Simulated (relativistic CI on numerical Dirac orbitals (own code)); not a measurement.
**One change at a time: At LXXX**

Base calculation: Dirac-Coulomb-Breit CI, KLI orbitals optimised for each configuration, QED by a radiative potential, unscaled Slater integrals.

Configuration list (outside the closed core 1s2): 2s2 2p2, 2s 2p3, 2p4, 2s2 2p 3s, 2p3 3s, 2s2 2p 3p, 2p3 3p, 2p3 3d, 2s2 2p 3d, 2s 2p2 3s, 2s 2p2 3p, 2s 2p2 3d, 2s2 2p 4s, 2s2 2p 4p, 2s2 2p 4d, 2s2 2p 4f. Levels of other configurations are missing.

Variants: (1) configuration mixing switched off; (2) one mean potential for all configurations. Shifts of the energy above 2s2 2p2 3P_0, in eV, for the lowest level and the first level of each name with at least 55 % of one term (blank where a level changes its place among those of its configuration and J or its character, or is not in the variant):

```csv
Level,Base,Δ(1),Δ(2)
2s2 2p2 3P_0,0.0,0.0,0.0
2s2 2p2 3P_1,2714.7,-1.5,+0.1
2s2 2p2 1D_2,2732.6,-1.5,+0.2
2s2 2p2 3P_2,5484.5,+4.0,+0.3
2s2 2p2 1S_0,5562.1,+5.8,+0.3
2s 2p3 3D°_3,5828.7,-2.8,+0.5
2s 2p3 3P°_0,5912.1,-2.9,+0.5
2s 2p3 1D°_2,5946.6,-2.3,+0.5
2s 2p3 3P°_1,5952.4,-2.7,+0.5
2p4 3P_2,6353.9,-9.1,+1.0
2p4 1S_0,6434.2,-10.9,+1.0
2p4 3P_1,9092.8,-3.7,+0.9
2p4 1D_2,9110.9,-3.5,+0.8
2p4 3P_0,11900.6,-4.7,+0.7
```

At this charge energies of transitions that change n are usually good to better than 1 %, and those within a shell (Δn = 0) to a few per cent.

Ionisation energy from the two ground configurations alone: base 25574.1 eV. The NIST ASD value (theoretical) is 25580 eV.

LS names give the leading component of a level, which can be under half, so a name can repeat, a term be missing and a line seem to break the LS rules.

Run times: 3 timed runs behind this took 0.86 to 1.1 s of wall time each, on one thread (processor not recorded).
